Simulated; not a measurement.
All-electron atom: Hs+ in [Rn] 5f14 6d4 7s2 7p1 (not the ground configuration).

Calculated with a radial shooting solver on a logarithmic mesh with Libxc functionals: scalar-relativistic Kohn-Sham, PBE, spin-polarised, spherical densities, point nucleus; open shells are filled with parallel spins first (spin-orbit coupling, left out, can overturn this in heavy ions).

Energy parts (eV):
part                       energy
total                 -1159870.29
kinetic                1509514.84
electron-nucleus      -3068066.95
Hartree                 416024.49
exchange-correlation    -17342.68

Orbitals (lengths in bohr, moments of r in powers of bohr; r(90%) holds 90 % of the orbital's charge):
orbital	occ.	eigenvalue (eV)	<r^2>	r(90%)
1s up	1	-175175.4	0.0001580	0.0198
1s down	1	-175175.4	0.0001580	0.0198
2s up	1	-35043.79	0.002312	0.0693
2s down	1	-35043.67	0.002312	0.0693
2p up	3	-26836.31	0.002341	0.0717
2p down	3	-26836.20	0.002341	0.0717
3s up	1	-9295.622	0.01500	0.169
3s down	1	-9295.578	0.01500	0.169
3p up	3	-7097.675	0.01764	0.185
3p down	3	-7097.631	0.01764	0.185
3d up	5	-5691.484	0.01498	0.175
3d down	5	-5691.401	0.01498	0.175
4s up	1	-2604.110	0.06728	0.349
4s down	1	-2604.009	0.06728	0.349
4p up	3	-1893.550	0.08398	0.392
4p down	3	-1893.460	0.08398	0.392
4d up	5	-1357.862	0.09056	0.413
4d down	5	-1357.755	0.09056	0.413
4f up	7	-845.2290	0.08289	0.408
4f down	7	-845.1270	0.08288	0.408
5s up	1	-656.0739	0.2640	0.683
5s down	1	-655.8291	0.2641	0.684
5p up	3	-423.1045	0.3521	0.793
5p down	3	-422.8951	0.3521	0.793
5d up	5	-231.9683	0.4600	0.920
5d down	5	-231.7607	0.4594	0.919
6s up	1	-119.7730	1.164	1.44
6s down	1	-118.7084	1.152	1.43
6p up	3	-61.3400	1.858	1.84
6p down	3	-59.3116	1.828	1.83
5f up	7	-56.8342	0.7569	1.23
5f down	7	-56.3249	0.7453	1.22
7s up	1	-18.7149	6.957	3.58
6d up	4	-17.9681	4.075	2.82
7s down	1	-16.2858	7.326	3.69
6d down	0	-15.2455	4.185	2.88
7p up	1	-8.9525	14.02	5.14
7p down	0	-7.3747	15.50	5.42

The highest occupied level is 7p up at -8.952 eV. The configuration is held as typed, so some empty levels lie below it. The density falls to 0.001 e/bohr^3 at r = 4.61 bohr. Summed over all electrons, <r^2> = 78.74 bohr^2, which gives a Langevin (diamagnetic) susceptibility term of -62.4 x 10^-6 cm^3/mol. Spin moment in Bohr magnetons: 5.

Timing: the calculation behind this took 0.55 s on one thread (processor not recorded).
